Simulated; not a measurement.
`B[SiH](C)[SiH3]` + `[OH][Ga]([OH])[Br]` → `C[O][Ga]([OH])[Br]` + `B[SiH2][SiH3]`  (substitution at a C–Si bond)

Program: an electronic-structure code. Geometries: PBE0-D4/def2-TZVP. ΔE: electronic, gas phase. CBS: MP2 limit from def2 TZ/QZ plus the TZ coupled-cluster correction, frozen cores. Functionals use def2-TZVPP. For Br, Ga outer-core shells are correlated without core-valence functions, which leaves a few kJ/mol of doubt a bond. Scalar relativity is left out up to krypton. Each species was taken in one conformer, which may not be the lowest.

`B[SiH](C)[SiH3]`:

Z-matrix (Å, degrees):
```
Si
C 1 1.882
Si 1 2.360 2 109.4
B 1 1.986 2 116.9 3 -112.8
H 1 1.493 2 110.5 3 115.7
H 2 1.092 1 110.5 3 61.8
H 2 1.092 1 111.2 3 -58.5
H 2 1.092 1 110.7 3 -178.6
H 3 1.489 1 110.9 2 -63.3
H 3 1.490 1 109.6 2 55.8
H 3 1.487 1 111.4 2 175.9
H 4 1.196 1 120.8 2 -161.1
H 4 1.197 1 121.4 2 25.7
```

`[OH][Ga]([OH])[Br]`:

```xyz
6

O    -1.478   -0.277    0.157
Ga    0.220    0.063   -0.227
O     1.397    0.133    1.089
Br    0.916    0.407   -2.354
H    -2.051   -0.298   -0.613
H     0.996   -0.028    1.948
```

`C[O][Ga]([OH])[Br]`:

```xyz
9

C    -0.869   -1.261    0.444
O    -0.691    0.118    0.213
Ga    0.808    0.848   -0.372
O     0.871    2.598   -0.614
Br    2.635   -0.416   -0.813
H    -1.146   -1.422    1.490
H    -1.679   -1.637   -0.189
H     0.030   -1.852    0.234
H     0.039    3.025   -0.394
```

`B[SiH2][SiH3]`:

Z-matrix (Å, degrees):
```
Si
Si 1 2.356
B 1 1.988 2 102.8
H 1 1.490 2 107.3 3 -121.5
H 1 1.490 2 107.3 3 121.4
H 2 1.488 1 110.0 3 -178.7
H 2 1.487 1 110.4 3 61.4
H 2 1.487 1 110.5 3 -58.7
H 3 1.195 1 120.8 2 87.2
H 3 1.195 1 120.9 2 -87.0
```

```json
{"level": "LDA (SPW92)", "ΔE (kJ/mol)": "93.3", "difference from CCSD(T)/CBS": "-3.1"}
{"level": "revPBE-D4", "ΔE (kJ/mol)": "94.1", "difference from CCSD(T)/CBS": "-2.3"}
{"level": "BLYP-D4", "ΔE (kJ/mol)": "87.3", "difference from CCSD(T)/CBS": "-9.1"}
{"level": "B97M-V", "ΔE (kJ/mol)": "94.0", "difference from CCSD(T)/CBS": "-2.4"}
{"level": "r2SCANh-D4", "ΔE (kJ/mol)": "96.9", "difference from CCSD(T)/CBS": "0.5"}
{"level": "r2SCAN0-D4", "ΔE (kJ/mol)": "97.4", "difference from CCSD(T)/CBS": "1.0"}
{"level": "CAM-B3LYP-D4", "ΔE (kJ/mol)": "88.4", "difference from CCSD(T)/CBS": "-8.0"}
{"level": "PBE", "ΔE (kJ/mol)": "93.4", "difference from CCSD(T)/CBS": "-3.0"}
{"level": "BLYP", "ΔE (kJ/mol)": "85.5", "difference from CCSD(T)/CBS": "-10.9"}
{"level": "r2SCAN", "ΔE (kJ/mol)": "96.0", "difference from CCSD(T)/CBS": "-0.4"}
{"level": "PBE0", "ΔE (kJ/mol)": "95.0", "difference from CCSD(T)/CBS": "-1.4"}
{"level": "r2SCAN0", "ΔE (kJ/mol)": "97.0", "difference from CCSD(T)/CBS": "0.6"}
{"level": "SCS-MP2/def2-TZVPP", "ΔE (kJ/mol)": "92.8", "difference from CCSD(T)/CBS": "-3.6"}
{"level": "HF/CBS(def2)", "ΔE (kJ/mol)": "79.8", "difference from CCSD(T)/CBS": "-16.6"}
{"level": "MP2/CBS(def2)", "ΔE (kJ/mol)": "104.2", "difference from CCSD(T)/CBS": "7.8"}
{"level": "CCSD/CBS(def2)", "ΔE (kJ/mol)": "95.2", "difference from CCSD(T)/CBS": "-1.2"}
{"level": "CCSD(T)/CBS", "ΔE (kJ/mol)": "96.4", "difference from CCSD(T)/CBS": "0"}
```

Largest T1 diagnostic among the species: 0.014.

Leaving LDA and LC-ωPBE aside and taking each functional with its dispersion term where it has one, the values, not all of them listed here, spread over 10.3 kJ/mol, from BLYP-D4 to PBE-QIDH. In def2-TZVPP, CCSD(T) changes the Hartree–Fock value by +12.8 kJ/mol (the triples alone add +1.1 kJ/mol) and MP2 changes it by +20.7 kJ/mol.

CCSD(T)/CBS has its own doubt, a few kJ/mol and more with outer-core shells, so smaller differences from it don't rank the levels.

Wall-clock times of runs on species here (6 to 13 atoms): revPBE-D4/def2-TZVPP single point (4 runs), 0.55 to 5.5 s each on 2 to 4 threads; PBE-D4/def2-TZVPP single point (4 runs), 0.7 to 7 s each on 2 to 4 threads; CAM-B3LYP-D4/def2-TZVPP single point (4 runs), 1 to 12 s each on 2 to 4 threads; r2SCAN0-D4/def2-TZVPP single point (4 runs), 1.2 to 14 s each on 2 to 4 threads; PBE0-D4/def2-TZVP relaxation (4 runs), 7 to 26 s each on 2 to 4 threads, plus one NVIDIA H100 GPU for one of the runs; PBE0-D4/def2-TZVP vibrational analysis (4 runs), 27 s to 9.2 min each on 2 to 4 threads, plus one NVIDIA H100 GPU for one of the runs. They ran on AMD EPYC 9R45 or Arm Neoverse V1 (where recorded). Some hosts and some GPUs were shared, and the program was a development build.
